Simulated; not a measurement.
Reaction (redistribution): `[OH][Al]([OH])[F]` + `C[NH][Al]([Cl])[Cl]` → `C[NH][Al]([OH])[F]` + `[OH][Al]([Cl])[Cl]`

Isolated molecules relaxed with PBE0-D4/def2-TZVP; ΔE leaves out vibrations. CBS: MP2 limit from def2 TZ/QZ plus the TZ coupled-cluster correction, frozen cores. Each species was taken in one conformer, which may not be the lowest.

`[OH][Al]([OH])[F]`:

Cartesian coordinates in Å:
```
O 0.075 -1.580 -0.273
Al 0.131 0.081 -0.029
O -1.251 0.856 0.530
F 1.510 0.930 -0.329
H 0.823 -2.084 -0.588
H -1.289 1.797 0.690
```

`C[NH][Al]([Cl])[Cl]`:

Z-matrix (Å, degrees):
```
C
N 1 1.449
H 1 1.095 2 112.0
H 1 1.092 2 109.9 3 -119.2
H 1 1.095 2 112.0 3 121.5
Al 2 1.748 1 128.6 3 119.4
H 2 1.009 1 112.6 3 -60.6
Cl 6 2.083 2 119.8 1 -179.9
Cl 6 2.084 2 120.0 1 0.1
```

`C[NH][Al]([OH])[F]`:

```xyz
10

C    -0.371   -1.434   -0.434
N    -0.520   -0.380    0.549
Al    0.211    1.212    0.529
O     1.219    1.644   -0.753
F    -0.098    2.264    1.762
H     0.288   -1.101   -1.239
H     0.072   -2.340   -0.006
H    -1.328   -1.712   -0.891
H    -1.123   -0.644    1.312
H     1.651    2.492   -0.830
```

`[OH][Al]([Cl])[Cl]`:

Z-matrix (Å, degrees):
```
Al
O 1 1.677
Cl 1 2.080 2 121.5
Cl 1 2.070 2 118.5 3 -179.9
H 2 0.956 1 123.2 3 -0.1
```

```
              species  CCSD/CBS(def2) energy (Eh)
  `[OH][Al]([OH])[F]`                  -493.53719
`C[NH][Al]([Cl])[Cl]`                 -1256.87712
 `C[NH][Al]([OH])[F]`                  -512.88753
 `[OH][Al]([Cl])[Cl]`                 -1237.52493
```

Work out ΔE.

ΔE = (-512.88753) + (-1237.52493) − (-493.53719) − (-1256.87712) = 0.00185 Eh = +4.9 kJ/mol. CCSD(T)/CBS gives +5.3 kJ/mol.

Largest T1 diagnostic among the species: 0.012.

Wall times of runs on species here (5 to 10 atoms): PBE0-D4/def2-TZVP relaxation (4 runs), 13 to 31 s each; PBE0-D4/def2-TZVP vibrational analysis (3 runs), 37 s to 1.8 min each. They ran on 2 to 4 threads of various Arm Neoverse and Intel Xeon processors (where recorded). Some hosts were shared, so the times are rough. The program was a development build.
